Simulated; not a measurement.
Rf3+, configuration [Rn] 5f14 7s1. Method: non-relativistic Kohn-Sham, PBE, spin-polarised, spherical densities, point nucleus; open shells are filled with parallel spins first (spin-orbit coupling, left out, can overturn this in heavy ions); relativity is left out, which matters for an element this heavy; computed with a radial shooting solver on a logarithmic mesh with Libxc functionals.

Unscreened Slater integrals over Kohn-Sham orbitals (cm^-1). They are taken over the spin-up orbitals.

integral,value
"F0(7s,7s)",62450
"F0(7s,6p)",75791
"G1(7s,6p)",6197.9
"F0(7s,5f)",80217
"G3(7s,5f)",3414.9
"F0(7s,6s)",76796
"G0(7s,6s)",3813.9
"F0(6p,6p)",128720
"F2(6p,6p)",70933
"F0(6p,5f)",152680
"F2(6p,5f)",58091
"G2(6p,5f)",27371
"G4(6p,5f)",21692
"F0(6p,6s)",134870
"G1(6p,6s)",93606
"F0(5f,5f)",226480
"F2(5f,5f)",114170
"F4(5f,5f)",75376
"F6(5f,5f)",55695
"F0(5f,6s)",165090
"G3(5f,6s)",30942
"F0(6s,6s)",142270

Time and hardware: the calculation behind this took 0.33 s of wall time on one thread (processor not recorded).
